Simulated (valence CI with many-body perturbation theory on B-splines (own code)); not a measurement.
**No⁸⁷⁺: E2, M1 decay**

Level of theory: configuration interaction combined with many-body perturbation theory (CI+MBPT): five valence electrons over a frozen Dirac-Fock core [Ne], a basis of 9 s, 9 p, 8 d, 6 f, 3 g, 1 h functions for each j, with the one-electron correlation potential Σ1 (screened to all orders), the two-electron term Σ2, the three-electron term Σ3, Breit, model QED; selected single and double excitations, second order for the rest (own B-spline code, finite nucleus).

No measured spectrum was set against this ion. As an estimate, large intervals hold to a few tenths of a per cent, small ones and those within an open d or f shell to about a per cent. Among the levels kept, up to 620 cm⁻¹ of a level comes from second order outside the variational space, and about a tenth of that is noise between levels of different J, which matters for small intervals.

Lines 1 to 21 of 21 in falling wavelength, among levels below 23761 × 10³ cm⁻¹, chosen from the decays that carry over 1 % of a level's rate. Wavelengths and rates use the calculated energies. Electric multipoles are in the length gauge, E1 and E2 with the static RPA response of the core. Weak lines are less certain than strong ones. Lines between different terms over intervals too small for the method are left out, as are lines whose strength nearly cancels.

Levels are named by their leading jj configuration (3d3/2^4 stands for four electrons in 3d with j = 3/2), which in mixed levels can hold well under half, so a name can repeat and another be missing. Letters in brackets count levels of one name in rising energy.

| λ vac (nm) | Upper | Lower | Type | A (s⁻¹) | Branch % |
| --- | --- | --- | --- | --- | --- |
| 3.471 | (3s^2 3p1/2 3p3/2 3d5/2) J=9/2 | (3s^2 3p1/2 3p3/2 3d3/2) J=7/2 | M1 | 2.55e+08 | 10.0 |
| 0.7186 | (3s^2 3p1/2 3p3/2 3d5/2) J=7/2 [a] | (3s^2 3p1/2^2 3d5/2) J=5/2 | M1 | 2.67e+10 | 82.0 |
| 0.7114 | (3s^2 3p1/2 3p3/2 3d5/2) J=9/2 | (3s^2 3p1/2^2 3d5/2) J=5/2 | E2 | 2.30e+09 | 89.9 |
| 0.7100 | (3s^2 3p1/2 3p3/2 3d3/2) J=5/2 [a] | (3s^2 3p1/2^2 3d3/2) J=3/2 | M1 | 1.51e+10 | 32.7 |
| 0.7100 | (3s^2 3p1/2 3p3/2 3d3/2) J=5/2 [a] | (3s^2 3p1/2^2 3d3/2) J=3/2 | E2 | 1.12e+09 | 2.4 |
| 0.7099 | (3s^2 3p1/2 3p3/2 3d5/2) J=3/2 [a] | (3s^2 3p1/2^2 3d5/2) J=5/2 | M1 | 1.61e+10 | 1.1 |
| 0.7078 | (3s^2 3p1/2 3p3/2 3d5/2) J=5/2 [a] | (3s^2 3p1/2^2 3d5/2) J=5/2 | M1 | 1.73e+10 | 1.4 |
| 0.7072 | (3s^2 3p1/2 3p3/2^2) J=3/2 | (3s^2 3p1/2^2 3p3/2) J=3/2 | M1 | 4.57e+10 | 97.2 |
| 0.7072 | (3s^2 3p1/2 3p3/2^2) J=3/2 | (3s^2 3p1/2^2 3p3/2) J=3/2 | E2 | 1.24e+09 | 2.6 |
| 0.7066 | (3s^2 3p1/2 3p3/2 3d3/2) J=1/2 [a] | (3s^2 3p1/2^2 3d3/2) J=3/2 | M1 | 2.19e+10 | 1.5 |
| 0.7033 | (3s^2 3p1/2 3p3/2 3d3/2) J=7/2 | (3s^2 3p1/2^2 3d3/2) J=3/2 | E2 | 2.61e+09 | 29.9 |
| 0.7010 | (3s^2 3p1/2 3p3/2^2) J=5/2 | (3s^2 3p1/2^2 3p3/2) J=3/2 | M1 | 7.65e+09 | 24.8 |
| 0.7010 | (3s^2 3p1/2 3p3/2^2) J=5/2 | (3s^2 3p1/2^2 3p3/2) J=3/2 | E2 | 4.43e+09 | 14.4 |
| 0.6915 | (3s^2 3p1/2 3p3/2^2) J=1/2 | (3s^2 3p1/2^2 3p3/2) J=3/2 | M1 | 2.38e+10 | 82.7 |
| 0.6915 | (3s^2 3p1/2 3p3/2^2) J=1/2 | (3s^2 3p1/2^2 3p3/2) J=3/2 | E2 | 3.35e+09 | 11.6 |
| 0.5170 | (3s 3p1/2^2 3p3/2 3d3/2) J=5/2 [a] | (3s^2 3p1/2^2 3p3/2) J=3/2 | E2 | 5.28e+09 | 2.0 |
| 0.5145 | (3s 3p1/2^2 3d3/2^2) J=3/2 | (3s^2 3p1/2^2 3d3/2) J=3/2 | E2 | 4.63e+09 | 2.5 |
| 0.5133 | (3s 3p1/2^2 3p3/2 3d3/2) J=7/2 | (3s^2 3p1/2^2 3p3/2) J=3/2 | E2 | 8.59e+09 | 3.8 |
| 0.5112 | (3s 3p1/2^2 3d3/2^2) J=5/2 | (3s^2 3p1/2^2 3d3/2) J=3/2 | E2 | 1.77e+10 | 7.5 |
| 0.5042 | (3s 3p1/2^2 3d3/2^2) J=1/2 | (3s^2 3p1/2^2 3d3/2) J=3/2 | E2 | 1.32e+10 | 6.2 |
| 0.4382 | (3s 3p1/2^2 3p3/2 3d5/2) J=1/2 | (3s^2 3p1/2^2 3p3/2) J=3/2 | E2 | 3.15e+10 | 1.5 |

Time and hardware: the calculation behind this took 2.7 min of wall time on one thread of Intel Xeon 6975P-C (Granite Rapids). The host was shared with other jobs.
